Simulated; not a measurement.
`[SiH3]B[CH2][InH2]` + `CCO` → `CC[O][InH2]` + `CB[SiH3]` at 298.15 K and 1 bar (ligand exchange at the In–C bond).

Computed with an electronic-structure code on PBE0-D4/def2-TZVP structures; ΔE is electronic, products minus reactants. CCSD(T)/CBS adds triple-zeta CCSD(T) − MP2 to the extrapolated MP2 energy (def2 sets, frozen cores). Elements past krypton have def2 core potentials. For In outer-core shells are correlated without core-valence functions, which leaves a few kJ/mol of doubt a bond. Each species was taken in one conformer, which may not be the lowest.

```tsv
species	CCSD(T)/CBS energy (Eh)	H − E (kJ/mol)	S (J/(mol·K))
`[SiH3]B[CH2][InH2]`	-546.51356	222.4	363.4
`CCO`	-154.88256	224.2	269.4
`CC[O][InH2]`	-345.28422	234.3	351.8
`CB[SiH3]`	-356.10570	208.0	315.5
```

H − E and S are ideal-gas, rigid-rotor, harmonic terms from PBE0-D4/def2-TZVP, for one conformer and one mirror image of each species. 1 Eh = 2625.50 kJ/mol, R = 8.31446 J/(mol·K).

**Question.** By hand: ΔE, ΔH, ΔS and ΔG.

**Answer.** ΔE = (-345.28422) + (-356.10570) − (-546.51356) − (-154.88256) = 0.00620 Eh = 16.3 kJ/mol. Δ(H − E) = 234.3 + 208.0 − 222.4 − 224.2 = -4.3, so ΔH = 12.0 kJ/mol. ΔS = 351.8 + 315.5 − 363.4 − 269.4 = 34.5 J/(mol·K). ΔG = 12.0 − 298.15 × (34.5)/1000 = 1.7 kJ/mol.

**Question.** By hand: the equilibrium constant, and the temperature at which ΔG would vanish if ΔH and ΔS stayed fixed.

**Answer.** log₁₀ K = −ΔG/(RT ln 10) = -0.3. ΔG = 0 at ΔH/ΔS = 348 K.

TΔS isn't small against ΔH here. The sign of ΔG lies within the doubt. A doubt of 5 kJ/mol in ΔE shifts log₁₀ K by 0.9 here. Other conformers and mirror images would add mixing entropy, several J/(mol·K) or more a flexible species. Modes under 60 cm⁻¹, often nearly free rotors, make the harmonic entropy too high. These are equilibria of isolated gas molecules and say nothing of rates. Largest T1 diagnostic: 0.016 (customary marks: 0.02 for closed shells, 0.045 for open ones).

Wall times of runs on species here (9 to 12 atoms): PBE0-D4/def2-TZVP relaxation (4 runs), 14 to 32 s each; PBE0-D4/def2-TZVP vibrational analysis (4 runs), 63 s to 5.3 min each. They ran on 2 to 4 threads of Intel Xeon Platinum 8259CL (where recorded). Some hosts were shared, so the times are rough. The program was a development build.
